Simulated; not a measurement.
Species: neutral flerovium. Configuration: [Rn] 5f14 6d9 7s2 7p2 7d1 (a chosen configuration; the ground configuration is not known).

Method: scalar-relativistic Kohn-Sham, exchange-only LDA, spin-polarised, spherical densities, point nucleus; open shells are filled with parallel spins first (spin-orbit coupling, left out, can overturn this in heavy ions); computed with a radial shooting solver on a logarithmic mesh with Libxc functionals.

Energy parts (eV):
part                   energy
total             -1344194.49
kinetic            1854360.40
electron-nucleus  -3653065.55
Hartree             472815.86
exchange            -18305.20

Orbitals (lengths in bohr, moments of r in powers of bohr; <r^-3> diverges for s and p1/2; r(max) is where P^2 peaks):
\begin{tabular}{lrrrrr}
orbital & occ. & eigenvalue (eV) & <1/r> & <r^-3> & r(max) \\ \hline
1s up & 1 & -203765.2 & 203.3 & - & 0.004916 \\
1s down & 1 & -203765.2 & 203.3 & - & 0.004916 \\
2s up & 1 & -41899.77 & 47.69 & - & 0.03275 \\
2s down & 1 & -41899.72 & 47.69 & - & 0.03275 \\
2p up & 3 & -30721.50 & 32.15 & 127100 & 0.03109 \\
2p down & 3 & -30721.44 & 32.15 & 127100 & 0.03109 \\
3s up & 1 & -11275.01 & 16.75 & - & 0.09551 \\
3s down & 1 & -11274.98 & 16.75 & - & 0.09551 \\
3p up & 3 & -8309.539 & 12.59 & 33740 & 0.1055 \\
3p down & 3 & -8309.504 & 12.59 & 33740 & 0.1055 \\
3d up & 5 & -6643.642 & 11.29 & 2865 & 0.08759 \\
3d down & 5 & -6643.597 & 11.29 & 2865 & 0.08759 \\
4s up & 1 & -3255.273 & 7.268 & - & 0.2122 \\
4s down & 1 & -3255.218 & 7.268 & - & 0.2122 \\
4p up & 3 & -2300.053 & 5.736 & 9872 & 0.2408 \\
4p down & 3 & -2299.999 & 5.736 & 9872 & 0.2408 \\
4d up & 5 & -1667.261 & 5.119 & 792.1 & 0.2438 \\
4d down & 5 & -1667.201 & 5.119 & 792.1 & 0.2438 \\
4f up & 7 & -1088.221 & 4.753 & 186.0 & 0.2048 \\
4f down & 7 & -1088.164 & 4.753 & 186.0 & 0.2048 \\
5s up & 1 & -867.6245 & 3.443 & - & 0.4218 \\
5s down & 1 & -867.5130 & 3.443 & - & 0.4218 \\
5p up & 3 & -548.2617 & 2.752 & 2873 & 0.4889 \\
5p down & 3 & -548.1510 & 2.752 & 2873 & 0.4889 \\
5d up & 5 & -316.0693 & 2.352 & 204.6 & 0.5373 \\
5d down & 5 & -315.9408 & 2.352 & 204.7 & 0.5373 \\
6s up & 1 & -172.0901 & 1.578 & - & 0.8296 \\
6s down & 1 & -171.6905 & 1.580 & - & 0.8291 \\
5f up & 7 & -104.9398 & 1.924 & 35.84 & 0.5888 \\
5f down & 7 & -104.7355 & 1.926 & 35.89 & 0.5887 \\
6p up & 3 & -84.3075 & 1.200 & 606.3 & 1.015 \\
6p down & 3 & -83.6580 & 1.202 & 609.4 & 1.014 \\
6d up & 5 & -23.3097 & 0.8530 & 27.35 & 1.288 \\
6d down & 4 & -22.2865 & 0.8607 & 27.92 & 1.284 \\
7s up & 1 & -21.1179 & 0.6158 & - & 1.845 \\
7s down & 1 & -19.5759 & 0.6258 & - & 1.830 \\
7p up & 2 & -6.8988 & 0.3969 & 56.34 & 2.649 \\
7p down & 0 & -4.6631 & 0.4064 & 60.88 & 2.588 \\
7d up & 1 & -0.5673 & 0.1511 & 0.4552 & 6.371 \\
\end{tabular}

The highest occupied level is 7d up at -0.567 eV. The configuration is held as typed, so some empty levels lie below it. The density falls to 0.001 e/bohr^3 at r = 4.86 bohr. Summed over all electrons, <r^2> = 164.1 bohr^2, which gives a Langevin (diamagnetic) susceptibility term of -130 x 10^-6 cm^3/mol.

Run on one thread of a shared host, so times are rough (Intel(R) Xeon(R) Platinum 8375C CPU @ 2.90GHz): 0.44 s of CPU time, 0.44 s wall, 15 iterations on 2728 mesh points.
